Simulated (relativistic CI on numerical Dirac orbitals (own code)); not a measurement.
# Fm3+: 5f valence photoemission

Computed with this model: Dirac-Coulomb-Breit CI, orbitals from a KLI potential per configuration, a model potential for QED, valence Slater integrals scaled by 0.9, multiplet model of photoemission in the sudden approximation; configurations [Rn] 5f11 → [Rn] 5f10; 300 K; Lorentzian 0.2 eV and Gaussian 0.3 eV FWHM. Energies are those of the free ion, without screening or charge transfer. The energies are binding energies and can lie tens of eV above those of solids. S is read from ⟨S²⟩ = S(S + 1).

Field parameters in Wybourne normalisation; cubic f-shell fields have B⁴₄ = √(5/14) B⁴₀ and B⁶₄ = −√(7/2) B⁶₀. The field is a parameter set, without covalency.

free ion: ground-state S = 1.43, centroid 40.05 eV. Peaks (eV, height): 37.5 (100), 39.1 (55), 40.3 (65), 41.2 (79), 41.9 (64).

Oh, B40 = -1140, B60 = -1980 cm⁻¹: ground-state S = 1.43, centroid 40.06 eV. Peaks (eV, height): 37.5 (100), 39.2 (57), 40.4 (69), 41.3 (76), 42.0 (58).

C2v, B20 = 1010, B22 = -580, B40 = 130, B42 = -580, B44 = -820, B60 = 270, B62 = 890, B64 = -240, B66 = -60 cm⁻¹: ground-state S = 1.43, centroid 40.05 eV. Peaks (eV, height): 37.5 (100), 39.1 (56), 40.3 (64), 41.2 (76), 41.9 (62).

D3d, B20 = 2650, B40 = -4250, B43 = -4730, B60 = -290, B63 = 1430, B66 = 950 cm⁻¹: ground-state S = 1.43, centroid 40.06 eV. Peaks (eV, height): 37.6 (100), 39.2 (63), 40.4 (66), 41.3 (76), 42.0 (53).

D4h, B20 = 2090, B40 = 5410, B44 = 2290, B60 = 470, B64 = -700 cm⁻¹: ground-state S = 1.43, centroid 40.06 eV. Peaks (eV, height): 37.5 (100), 39.1 (59), 40.3 (65), 41.2 (76), 42.0 (57).

D3d, B20 = 4000, B40 = 2800, B43 = 4710, B60 = 370, B63 = -1230, B66 = -1500 cm⁻¹: ground-state S = 1.42, centroid 40.06 eV. Peaks (eV, height): 37.6 (100), 39.1 (63), 40.4 (67), 41.2 (74), 42.0 (56).

Strongest unbroadened transitions for Oh, B40 = -1140, B60 = -1980 cm⁻¹:

```tsv
Energy (eV)	Relative strength
37.49	100.0
37.53	80.3
37.55	96.8
37.57	39.5
37.59	70.7
39.06	42.4
39.11	42.0
39.21	37.4
39.27	34.3
39.54	40.8
40.40	64.0
40.42	31.8
40.71	30.7
41.25	42.0
41.34	96.7
41.38	71.3
42.02	85.9
42.03	49.5
```
